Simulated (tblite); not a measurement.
Computed values, GFN2-xTB/tblite, gas phase, harmonic and unscaled. Errors from tens to a few hundred cm⁻¹ against measured bands are possible. Modes of hydrogen on phosphorus and silicon can be 10 to 20 % off. One conformer each. Multiply charged ions are computed bare, without counter-ions or solvent. Thermal functions are those of the rigid rotor and harmonic oscillator, without mixing of conformers.

Question: Order these by their heat capacity Cp at 298.15 K, highest first (J/(mol K)).
A. `COP(=O)(OC)OC`
B. `P[P@H+]1C[C@H]1C=C`
C. `C=C/C=C\C(F)=C(F)F`
D. `C=Cc1[nH]ncp1`
E. `S=[As]([S-])([O-])[O-]`
F. `N#C[C@@H]1[SiH2]O[SiH2]C1=O`
G. `C#C[P@@H+](C)CP`

Answer: A (158.7), F (153.4), G (147.0), C (143.7), B (137.1), D (108.0), E (90.3).

| SMILES | atoms | mass (u) | symmetry number | modes under 300 cm⁻¹ | ZPE (kJ/mol) | S translation (J/(mol K)) | S rotation | S vibration | S | Cp |
| --- | --- | --- | --- | --- | --- | --- | --- | --- | --- | --- |
| COP(=O)(OC)OC | 17 | 140.02 | 3 | 9 | 338.7 | 170.5 | 111.0 | 143.6 | 425.1 | 158.7 |
| N#C[C@@H]1[SiH2]O[SiH2]C1=O | 13 | 142.99 | 1 | 4 | 189.4 | 170.7 | 121.7 | 104.0 | 396.4 | 153.4 |
| C#C[P@@H+](C)CP | 15 | 119.02 | 1 | 7 | 286.0 | 168.5 | 118.9 | 110.5 | 397.8 | 147.0 |
| C=C/C=C\C(F)=C(F)F | 14 | 134.03 | 1 | 7 | 242.5 | 169.9 | 122.9 | 107.3 | 400.2 | 143.7 |
| C=C[C@@H]1C[P@@H+]1P | 15 | 119.02 | 1 | 6 | 290.8 | 168.5 | 117.5 | 98.3 | 384.2 | 137.1 |
| C=Cc1[nH]ncp1 | 12 | 112.02 | 1 | 3 | 224.8 | 167.7 | 115.5 | 53.7 | 336.9 | 108.0 |
| [O-][As]([O-])(=S)[S-] | 5 | 170.86 | 2 | 4 | 19.9 | 173.0 | 111.6 | 49.9 | 334.5 | 90.3 |

Entropies and Cp are for 298.15 K and 1 bar.

Run times: 4 of the runs behind this (GFN2-xTB harmonic vibrations; inputs of 5 to 17 atoms) took 0.08 to 0.75 s of wall time each, on one thread of various Arm Neoverse processors. The hosts were shared with other jobs, which can slow a run.
